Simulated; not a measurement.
C2H3AlCl, SMILES `C=[CH][Al-][Cl]` (charge -1, multiplicity 1).

Cartesian coordinates (Å):
SMILES: C=[CH][Al-][Cl]
```xyz
7

C     -1.0773    -0.6794     0.1242
C     -0.0156     0.0448    -0.2435
Al     1.3822     0.5908     1.1400
Cl     2.7436     1.7293    -0.3230
H     -1.2098    -0.9869     1.1650
H     -1.8660    -1.0100    -0.5573
H      0.0429     0.3114    -1.3053
```
Charge -1, spin multiplicity 1.

Give the natural occupations of the active orbitals, the CASSCF energy and the corrected energy for frozen-core SC-NEVPT2@CASSCF(2e,2o)/aug-cc-pVTZ // PBE0-D3(BJ)/def2-TZVPD.


| Quantity | Value |
|---|---|
| natural occupations | 1.92, 0.08 |
| CASSCF energy | -779.0330 Ha |
| corrected energy | -779.6125 Ha |
